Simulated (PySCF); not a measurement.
CH7BClPSi.
Geometry (PBE0-D3(BJ)/def2-SVP, Å), atoms numbered from 1 in this order:
```xyz
12
CH7BClPSi angstrom
B     -1.2537   -0.7078   -0.6715
C     -0.6864   -2.1413   -0.6155
Si     1.0161   -2.0844    0.1931
P      2.4109   -0.8210   -1.0471
Cl     1.7915   -4.0112    0.1959
H     -1.8884   -0.2554    0.2542
H     -1.0115    0.0132   -1.6133
H     -0.4942   -2.5891   -1.6044
H     -1.2617   -2.8333    0.0218
H      0.9132   -1.6598    1.6174
H      3.4523   -0.8657   -0.0701
H      1.8564    0.3965   -0.5374
```

Method: PBE0-D3(BJ)/def2-SVP geometry optimisation, gas phase in PySCF.

Masses are those of the commonest isotopes; rigid-rotor values at the optimised geometry. The values belong to one conformer with, in the numbering `[BH2:1][CH2:2][Si@H:3]([PH2:4])[Cl:5]`, H–B1–C2–Si3 -88° and 88°, B1–C2–Si3–P4 -62°, C2–Si3–P4–H 173° and 79°.

(1) What are A, B and C (MHz)?

(2) What kind of rotor is it?

(3) What does the inertial defect say?

(4) Give the other two planar moments, Paa and Pbb, and the rms extents of the mass along the axes.

(5) Which types of transition are allowed, and where do some lines up to J = 4 fall?

Results:

(1) Ia = 200.38, Ib = 273.97, Ic = 437.70 u·Å²; 505379 MHz·u·Å²/I gives A = 2522, B = 1845, C = 1155 MHz.

(2) An asymmetric top; Ray's κ = 0.009.

(3) Not planar: Δ = Ic − Ia − Ib = -36.65 u·Å². For a rigid frame Δ = −2 Σ m c², so Σ m c² = 18.32 u·Å² lies off the ab plane: 8.48 from hydrogen and 9.85 from heavier atoms. The atom farthest from that plane is 1.94 Å away.

(4) Paa = Σ m a² = (Ib + Ic − Ia)/2 = 255.64 and Pbb = Σ m b² = (Ia + Ic − Ib)/2 = 182.06 u·Å². With the mass M = 123.98 u, the rms extents √(P/M) along a, b and c are 1.44, 1.21, 0.38 Å.

(5) The dipole components are |μa| = 0.69 D, |μb| = 0.32 D, |μc| = 0.68 D. The squared components, which scale the intensities, stand as 1.00 : 0.22 : 0.98 (a : b : c). Some lines, for components of 0.1 D or more:

```
type  branch         J(Ka,Kc)    MHz  lower level (cm⁻¹)
   c       Q  2(1,2) ← 2(0,2)    311               0.289
   a       Q  2(2,0) ← 2(2,1)    324               0.437
   a       Q  3(2,1) ← 3(2,2)   1320               0.737
   c       Q  2(2,1) ← 2(1,1)   2032               0.369
   b       Q  2(2,0) ← 2(1,1)   2356               0.369
   b       Q  3(2,1) ← 3(1,2)   2597               0.694
   b       Q  4(2,2) ← 4(1,3)   3642               1.108
   b       Q  3(3,1) ← 3(2,2)   5284               0.737
   a       R  2(1,2) ← 1(1,1)   5309               0.123
   a       R  2(0,2) ← 1(0,1)   5675               0.100
   b       R  2(1,2) ← 1(0,1)   5986               0.100
   b       Q  4(3,2) ← 4(2,3)   5991               1.128
   b       Q  4(4,0) ← 4(3,1)   6199               1.349
   a       R  3(1,3) ← 2(1,2)   7791               0.300
   c       R  2(1,1) ← 1(0,1)   8056               0.100
   b       R  3(1,3) ← 2(0,2)   8102               0.289
   b       R  2(2,0) ← 1(1,1)   9735               0.123
   a       R  3(1,2) ← 2(1,1)   9753               0.369
   b       R  4(1,4) ← 3(0,3)  10277               0.556
   b       R  3(2,2) ← 2(1,1)  11030               0.369
   b       R  4(1,3) ← 3(2,2)  11127               0.737
   c       R  3(2,1) ← 2(1,1)  12350               0.369
   a       R  4(3,1) ← 3(3,0)  12971               0.917
   b       R  3(3,1) ← 2(2,0)  13958               0.447
   c       R  3(3,1) ← 2(2,1)  14281               0.437
   c       R  4(2,3) ← 3(1,3)  17040               0.560
   b       R  4(3,1) ← 3(2,2)  18363               0.737
   c       R  4(4,1) ← 3(3,1)  19249               0.913
```

No frequency check. Zero-point vibration and centrifugal distortion are left out. Quadrupole hyperfine structure (11B, 35Cl) is left out.

The PBE0-D3(BJ)/def2-SVP geometry optimisation behind this (12 atoms in its input) took 60 s (wall time) on one thread of Arm Neoverse V1, with a peak memory of 0.52 GiB. The host was shared, so the time is rough.
